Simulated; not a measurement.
La XXIII, configuration [Ar] 3d10 4s1.75 4p5 5p0.25 (fractional occupations, a model configuration).

Method: Dirac Kohn-Sham, exchange-only B88, spin-unpolarised, spherical densities, finite nucleus; open shells fill j = l - 1/2 first; Fermi nuclear charge, rms radius 4.855 fm; computed with a radial shooting solver on a logarithmic mesh with Libxc functionals.

Energy parts (eV):
total: -225359.10
kinetic: 241631.68
electron-nucleus: -526046.97
Hartree: 63957.35
exchange: -4901.15

Orbitals (lengths in bohr, moments of r in powers of bohr; r(max) is where P^2 peaks; r(90%) holds 90 % of the orbital's charge):
orbital  occ.  eigenvalue (eV)      <r>  r(90%)   r(max)      <r^2>
1s1/2       2        -39359.98  0.02507  0.0452  0.01607  0.0008537
2s1/2       2        -6795.689   0.1069   0.166  0.09105    0.01353
2p1/2       2        -6448.018  0.08980   0.148  0.06946   0.009934
2p3/2       4        -6034.001  0.09588   0.156  0.07462    0.01119
3s1/2       2        -1919.087   0.2823   0.414   0.2593    0.09111
3p1/2       2        -1773.217   0.2717   0.408   0.2457    0.08570
3p3/2       4        -1690.660   0.2833   0.424   0.2568    0.09294
3d3/2       4        -1437.610   0.2533   0.396   0.2059    0.07551
3d5/2       6        -1419.702   0.2569   0.400   0.2090    0.07754
4s1/2    1.75        -797.1935   0.6004   0.851   0.5803     0.4048
4p1/2       2        -739.9178   0.6065   0.868   0.5836     0.4155
4p3/2       3        -717.4247   0.6248   0.893   0.6028     0.4407
4d3/2       0        -622.3044   0.6315   0.921   0.6006     0.4555
4d5/2       0        -617.6847   0.6368   0.928   0.6061     0.4629
4f5/2       0        -508.9918   0.6251   0.932   0.5414     0.4436
4f7/2       0        -508.0535   0.6270   0.934   0.5432     0.4461
5s1/2       0        -432.5639    1.067    1.48    1.083      1.270
5p1/2    0.25        -407.1060    1.092    1.52    1.110      1.335
5p3/2       0        -398.1244    1.117    1.56    1.137      1.396
6p1/2       0        -259.5622    1.714    2.36    1.816      3.281
6p3/2       0        -255.0096    1.744    2.40    1.852      3.399

The highest occupied level is 5p1/2 at -407.11 eV. The configuration is held as typed, so some empty levels lie below it. The density falls to 0.001 e/bohr^3 at r = 1.77 bohr. Summed over all electrons, <r^2> = 4.781 bohr^2, which gives a Langevin (diamagnetic) susceptibility term of -3.79 x 10^-6 cm^3/mol. The electron density at the nucleus is 3.519e+05 e/bohr^3.

Run time: the calculation behind this needed 0.1 s on one thread (processor not recorded).
